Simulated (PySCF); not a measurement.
Ga(F)(Me)2(OH2) (C2H8FGaO), SMILES O.[CH3][Ga]([CH3])[F] (of its parts, which are bonded in the computed structure), neutral, multiplicity 1.

Coordinates come from a PBE0-D3(BJ)/def2-SVP optimisation.

The numbers are results of TDA-CAM-B3LYP/def2-SVPD (PySCF), not measurements.

Vertical excitations. Gas-phase values at a fixed geometry.

```
state  energy (eV)  λ (nm)      f                                                                main pairs
-----  -----------  ------  -----  ------------------------------------------------------------------------
S1            6.70     185  0.097                                                            HOMO→LUMO 95 %
S2            7.05     176  0.049                                        HOMO→LUMO+1 76 %, HOMO→LUMO+2 15 %
S3            7.79     159  0.041                                        HOMO→LUMO+2 70 %, HOMO→LUMO+1 15 %
S4            8.01     155  0.071                                        HOMO−1→LUMO 45 %, HOMO→LUMO+3 42 %
S5            8.47     146  0.060   HOMO→LUMO+3 38 %, HOMO−1→LUMO 25 %, HOMO−2→LUMO 17 %, HOMO−1→LUMO+1 6 %
S6            8.70     142  0.038  HOMO−2→LUMO 20 %, HOMO→LUMO+4 20 %, HOMO→LUMO+5 14 %, HOMO−1→LUMO+1 14 %
S7            8.78     141  0.002   HOMO−2→LUMO 39 %, HOMO−1→LUMO+1 15 %, HOMO→LUMO+5 12 %, HOMO→LUMO+4 7 %
S8            8.88     140  0.016  HOMO−1→LUMO+1 33 %, HOMO→LUMO+5 33 %, HOMO−1→LUMO+2 6 %, HOMO→LUMO+3 5 %
S9            8.97     138  0.011    HOMO→LUMO+4 43 %, HOMO→LUMO+5 19 %, HOMO−3→LUMO 11 %, HOMO→LUMO+7 10 %
S10           9.12     136  0.092                                                          HOMO→LUMO+7 54 %
T1            6.36     195      0                                                            HOMO→LUMO 82 %
T2            6.73     184      0                                        HOMO→LUMO+1 63 %, HOMO→LUMO+2 19 %
T3            7.57     164      0                      HOMO→LUMO+2 46 %, HOMO−1→LUMO 24 %, HOMO→LUMO+1 10 %
T4            7.76     160      0     HOMO→LUMO+3 30 %, HOMO−1→LUMO 27 %, HOMO→LUMO+2 18 %, HOMO→LUMO+1 6 %
```
Triplets are in the Tamm–Dancoff approximation.
